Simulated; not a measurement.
`O[SiH2]C[SiH2]Cl`, relaxed with RKS PBE-D4/def2-SVP from a rough embedded geometry. The force threshold is 0.03 eV/Å; the program also tests the step.

Charge 0, multiplicity 1.

Start:

```xyz
12

O    -0.391    2.215   -0.314
Si   -1.086    0.775    0.207
C     0.156   -0.507    0.737
Si    0.932   -1.057   -0.803
Cl    2.305   -2.523   -0.297
H    -0.325    2.901    0.368
H    -1.921    1.091    1.411
H    -1.990    0.261   -0.838
H    -0.292   -1.312    1.269
H     0.892   -0.096    1.442
H    -0.006   -1.722   -1.676
H     1.725   -0.026   -1.505
```

(1) How much energy does the relaxation release, and in how many steps? (Best estimate.)

(2) Which bonds change most? (Estimate.)

(3) Give the relaxed structure. (An estimate is asked.)

Results:

(1) Computed: 0.36 eV, in 19 steps, 1 of them rejected.

(2) The program gave: C3–Si4 from 1.810 to 1.883 Å; Si4–H11 from 1.444 to 1.500 Å; C3–H9 from 1.064 to 1.112 Å; Si2–C3 from 1.862 to 1.892 Å.

(3) Computed: 
```xyz
12

O    -0.657    1.866   -0.739
Si   -1.258    0.777    0.407
C     0.026   -0.568    0.754
Si    1.122   -0.892   -0.743
Cl    2.290   -2.595   -0.403
H     0.048    2.460   -0.427
H    -1.645    1.473    1.688
H    -2.469    0.176   -0.238
H    -0.495   -1.511    1.029
H     0.673   -0.291    1.614
H     0.298   -1.145   -1.970
H     2.067    0.251   -0.974
```
